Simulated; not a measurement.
Mn I, 25 electrons, occupied as [Ar] 3d5 4s1 4p1 (not the ground configuration).

Calculated with a radial shooting solver on a logarithmic mesh with Libxc functionals: Dirac Kohn-Sham, PBEsol, spin-unpolarised, spherical densities, finite nucleus; open shells are shared between the two j in proportion to 2j + 1; Fermi nuclear charge, rms radius 3.7057 fm.

Energy parts (hartree):
total: -1157.03855
kinetic: 1171.71512
electron-nucleus: -2764.15757
Hartree: 486.15162
exchange-correlation: -50.74771

Orbitals (lengths in bohr, moments of r in powers of bohr; r(max) is where P^2 peaks):
orbital	occ.	eigenvalue (hartree)	r(max)	<r>	<r^2>	<r^4>
1s1/2	2	-236.0377	0.03990	0.06094	0.004995	0.00006417
2s1/2	2	-27.35770	0.2327	0.2795	0.09234	0.01493
2p1/2	2	-23.44878	0.1868	0.2452	0.07408	0.01123
2p3/2	4	-23.06609	0.1892	0.2482	0.07574	0.01169
3s1/2	2	-3.20624	0.7365	0.8523	0.8391	1.146
3p1/2	2	-2.09274	0.7475	0.8987	0.9533	1.604
3p3/2	4	-2.04601	0.7546	0.9078	0.9727	1.671
3d3/2	2	-0.30943	0.7595	1.202	1.936	10.83
3d5/2	3	-0.30505	0.7621	1.208	1.957	11.10
4s1/2	1	-0.22432	2.467	3.012	10.51	187.4
4p1/2	0.333333	-0.07900	3.264	4.178	20.71	803.2
4p3/2	0.666667	-0.07725	3.299	4.222	21.15	837.1

The highest occupied level is 4p3/2 at -2.102 eV. The density falls to 0.001 e/bohr^3 at r = 4.76 bohr. Summed over all electrons, <r^2> = 49.38 bohr^2, which gives a Langevin (diamagnetic) susceptibility term of -39.1 x 10^-6 cm^3/mol.

Run time: the calculation behind this took 0.11 s on one thread (processor not recorded).
